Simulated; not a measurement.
Calculated with an electronic-structure code (gas phase, PBE0-D4/def2-TZVP geometries, no zero-point term in ΔE). CCSD(T)/CBS adds triple-zeta CCSD(T) − MP2 to the extrapolated MP2 energy (def2 sets, frozen cores). DFT in def2-TZVPP. For Br outer-core shells are correlated without core-valence functions, which leaves a few kJ/mol of doubt a bond. Scalar relativity is left out up to krypton. One conformer a species, not always the lowest.

Consider the substitution at a C–Zn bond: `[CH3][Zn][CH]1B[SiH2]1` + HBr → `BrC1B[SiH2]1` + `[CH3][ZnH]`.

`[CH3][Zn][CH]1B[SiH2]1`:

Cartesian coordinates in Å:
```
C 1.403 -1.965 0.867
Zn 0.124 -0.704 0.144
C -1.343 0.372 -0.629
B -0.938 1.273 -1.717
Si -0.455 1.920 0.045
H 1.401 -1.931 1.958
H 2.408 -1.720 0.518
H 1.167 -2.983 0.550
H -2.234 -0.243 -0.504
H -1.184 1.505 -2.855
H 0.809 1.531 0.761
H -1.157 2.944 0.862
```

HBr:

```xyz
2

Br    0.071   -0.196   -0.679
H    -0.071    0.196    0.679
```

`BrC1B[SiH2]1`:

```xyz
8

Br    1.290   -2.272   -0.404
C     0.566   -0.504   -0.509
B     0.935    0.613    0.376
Si   -0.968    0.658    0.265
H     0.071   -0.396   -1.473
H     1.725    0.708    1.255
H    -1.828    0.353    1.438
H    -1.792    0.840   -0.950
```

`[CH3][ZnH]`:

```xyz
6

C     0.114   -0.698   -0.037
Zn   -0.199    1.216    0.065
H     1.018   -0.918   -0.611
H     0.237   -1.130    0.959
H    -0.723   -1.207   -0.522
H    -0.448    2.738    0.147
```

CCSD(T)/CBS gives +28.8 kcal/mol.

**Question.** Another level gave +27.3 kcal/mol. Which?
A. BLYP/def2-TZVPP
B. RPA@PBE/def2-TZVPP
C. MP2/def2-TZVPP
D. r2SCAN-D4/def2-TZVPP

**Answer.** D. r2SCAN-D4 27.3, MP2/def2-TZVPP 28.9, BLYP 20.2, RPA@PBE/def2-TZVPP 25.8 kcal/mol.

**Question.** What do rigid-rotor, harmonic-oscillator terms from PBE0-D4/def2-TZVP frequencies (298.15 K, 1 bar) make of the CCSD(T)/CBS value? (Estimate.)

**Answer.** Computed: ΔZPE = +0.4 kcal/mol, ΔH = +28.3 kcal/mol, ΔS = -10 J/(mol·K), ΔG = +29.1 kcal/mol. Modes under 50 cm⁻¹ make the entropy rough.

Largest T1 diagnostic among the species: 0.014.

At CCSD(T), def2-SVP lies +2.3 kcal/mol from the extrapolated value and def2-TZVPP −0.9 kcal/mol. Leaving LDA and LC-ωPBE aside and taking each functional with its dispersion term where it has one, the values, not all of them listed here, spread over 8.4 kcal/mol, from BLYP-D4 to PBE-QIDH. LDA lies +2.9 kcal/mol from PBE without D4.

CCSD(T)/CBS has its own doubt, a few kJ/mol and more with outer-core shells, so smaller differences from it don't rank the levels.

Wall times of runs on species here (2 to 12 atoms): BLYP-D4/def2-TZVPP single point (4 runs), 0.44 to 5.5 s each on 2 to 4 threads; LC-wPBE/def2-TZVPP single point (4 runs), 0.55 to 7 s each on 2 to 4 threads; r2SCAN-D4/def2-TZVPP single point (4 runs), 1.1 to 13 s each on 2 to 4 threads; CCSD(T)/def2-SVP single point (2 runs), 0.45 to 12 s each on 2 threads; PBE0-D4/def2-TZVP vibrational analysis (4 runs), 3.5 s to 5.2 min each on 2 to 4 threads; CCSD(T)/def2-TZVPP single point (2 runs), 0.89 s to 4.3 min each on 2 threads. They ran on various AMD EPYC, Arm Neoverse and Intel Xeon processors. The hosts were shared, so the times are rough. The program was a development build.
